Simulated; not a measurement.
Ideal-gas functions of `BC([SiH3])=S` at 800 K and 1 bar, from a frequency run at PBE0-D4/def2-TZVP.

Molar mass 88.02 g/mol, point group Cs (symmetry number 1), electronic degeneracy 1, moments of inertia 52.883, 185.041, 227.592 u Å². Harmonic wavenumbers (cm⁻¹, unscaled): 85, 169, 221, 279, 512, 581, 638, 694, 815, 892, 898, 926, 937, 999, 1152, 1243, 2234, 2243, 2253, 2558, 2642.

Use S(trans) = R[1.5 ln M + 2.5 ln T − 1.1517]; rotational temperatures θ = 24.2544 K / I; S(rot) = R[ln(√π/σ · √(T³/θAθBθC)) + 1.5]; for each mode x = 1.438777 ν̃/T, S = R[x/(eˣ − 1) − ln(1 − e⁻ˣ)] and H = RT x/(eˣ − 1); 1 cm⁻¹ = 0.0119627 kJ/mol; R = 8.31446 J/(mol·K).

By hand: the entropy, in J/(mol·K).

Translation 185.2. Rotation: θ = 0.4586, 0.1311, 0.1066 K, giving 121.6. Vibration, mode by mode: 23.94, 18.25, 16.04, 14.13, 9.29, 8.32, 7.61, 6.99, 5.84, 5.22, 5.18, 4.97, 4.89, 4.48, 3.60, 3.17, 0.76, 0.75, 0.74, 0.47, 0.42, in all 145.1. Electronic 0.0. Sum 451.9 J/(mol·K).

By hand: H − E and G − E in kJ/mol, counted from the electronic energy.

Zero-point energy ½ × 22971 × 0.0119627 = 137.4; thermal vibration 58.7; translation, rotation and pV give 4 RT = 26.6. H − E = 222.7 kJ/mol, and G − E = 222.7 − 800 × 451.9/1000 = -138.8 kJ/mol.

Vibration gives 32 % of the entropy, 23.9 J/(mol·K) of it from the mode under 150 cm⁻¹: soft modes count most, and the harmonic formula is weakest for them.

Wall-clock times of runs on this molecule (9 atoms): PBE0-D4/def2-TZVP relaxation, 41 s; PBE0-D4/def2-TZVP vibrational analysis, 2.5 min. They ran on 2 threads of Arm Neoverse V1. The hosts were shared, so the times are rough. The program was a development build.
